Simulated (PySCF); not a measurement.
Structure problem from calculated spectra and properties.

Elements present: C, H, O and Si. Monoisotopic mass: 126.0501 u.

* Triplet: lowest triplet excitation (Tamm–Dancoff): 2.49 eV [TDA CAM-B3LYP/def2-SVPD]
* Polarisability: 123.8 au [CAM-B3LYP/def2-SVPD]
* UV, first state: lowest singlet excitation: 4.65 eV (267 nm, f = 1.084) [TDDFT CAM-B3LYP/def2-SVPD]
* Rotational structure: rotational constants A, B, C: 10.045, 0.507, 0.485 GHz [GFN2-xTB]
* 1H NMR: chemical shifts (computed TMS as zero) by class: 7.07 (1 H), 6.88 (1 H), 6.35 (1 H), 6.13 (1 H), 6.04 (1 H), 5.47 (1 H), 5.39 (1 H), 5.06 (3 H) ppm [GIAO PBE0/pcSseg-1]
* NMR, other nuclei: isotropic shieldings of nuclei other than C and H, by class: 243 (1 O), 385 (1 Si) ppm [GIAO PBE0/pcSseg-1]
* 13C NMR: chemical shifts (computed TMS as zero) by class: 147.2 (1 C), 140.0 (1 C), 134.1 (1 C), 130.0 (1 C), 123.5 (1 C), 115.0 (1 C) ppm [GIAO PBE0/pcSseg-1]
* Dipole: 1.57 D [CAM-B3LYP/def2-SVPD]

The electronic properties come from PySCF, for the isolated species, density fitting. Levels stand in brackets. One conformer (not necessarily the lowest) at the GFN2-xTB geometry, without solvent, vibrations or thermal averaging. NMR values are class means; diastereotopic atoms form classes of their own.

Problem. Which formula fits the mass and the elements?

Solution. C6H10OSi (calculated 126.0501). No other formula that holds each of these elements comes within 0.0003 u with a fitting electron parity and a possible valence count.

Problem. What is the compound? Reason from the data.

Solution. Numbering: `[CH2:1]=[CH:2]/[CH:3]=[CH:4]\[CH:5]=[CH:6]/[O:7][SiH3:8]`. Its formula, C6H10OSi, gives 3 degrees of unsaturation: 0 rings and 3 π bonds in the structure found. 6 carbons fall into 6 classes; from least to most shielded: vinylic carbon bearing oxygen [C6] (147.2 ppm), alkene CH carbon [C2] (140.0 ppm), alkene CH carbon [C3] (134.1 ppm), alkene CH carbon [C4] (130.0 ppm), terminal =CH2 carbon [C1] (123.5 ppm), alkene CH carbon [C5] (115.0 ppm). Hydrogen classes from least to most shielded: 1 H on an alkene CH carbon, C2 (7.07 ppm), 1 H on an alkene CH carbon, C4 (6.88 ppm), 1 H on a vinylic carbon bearing oxygen, C6 (6.35 ppm), 1 H on an alkene CH carbon, C3 (6.13 ppm), 1 H on an alkene CH carbon, C5 (6.04 ppm), 1 H on a terminal =CH2 carbon, C1 (5.47 ppm), 1 H on a terminal =CH2 carbon, C1 (5.39 ppm), 3 H on an oxygen-bound silicon, Si8 (5.06 ppm). The other shieldings belong to: 243 ppm, silyl ether oxygen [O7]; 385 ppm, oxygen-bound silicon [Si8]. The optimised geometry has point group Cs and is an asymmetric top. Structure: `C=C/C=C\C=C/O[SiH3]`. Computed isomers that give other values at the same levels: `C=CCO[SiH2]C#CC` (13C chemical shifts (computed TMS as zero) by class: 148.4 (1 C), 120.8 (1 C), 113.2 (1 C), 84.5 (1 C), 70.1 (1 C), 5.9 (1 C) ppm); `CCc1coc([SiH3])c1` (13C chemical shifts (computed TMS as zero) by class: 153.2 (1 C), 151.2 (1 C), 135.8 (1 C), 131.9 (1 C), 22.9 (1 C), 22.0 (1 C) ppm); `CC#C[C@H]1CO[SiH2]C1` (13C chemical shifts (computed TMS as zero) by class: 86.1 (1 C), 85.1 (1 C), 77.2 (1 C), 31.9 (1 C), 22.0 (1 C), 4.8 (1 C) ppm). The assignments are read from this structure; whether some other isomer fits the data as well wasn't checked.

The values belong to the conformer `[CH2:1]=[CH:2]/[CH:3]=[CH:4]\[CH:5]=[CH:6]/[O:7][SiH3:8]`: C1–C2–C3–C4 180°, C3–C4–C5–C6 180°, C5–C6–O7–Si8 180°.

Wall time of the runs with 18 atoms in the input: PBE0/pcSseg-1 NMR shielding (4 runs), 30 to 81 s each; TDDFT CAM-B3LYP/def2-SVPD, 1.9 min. They ran on one thread of various Arm Neoverse and Intel Xeon processors. Each time covers all that its run computed. The hosts were shared with other jobs.
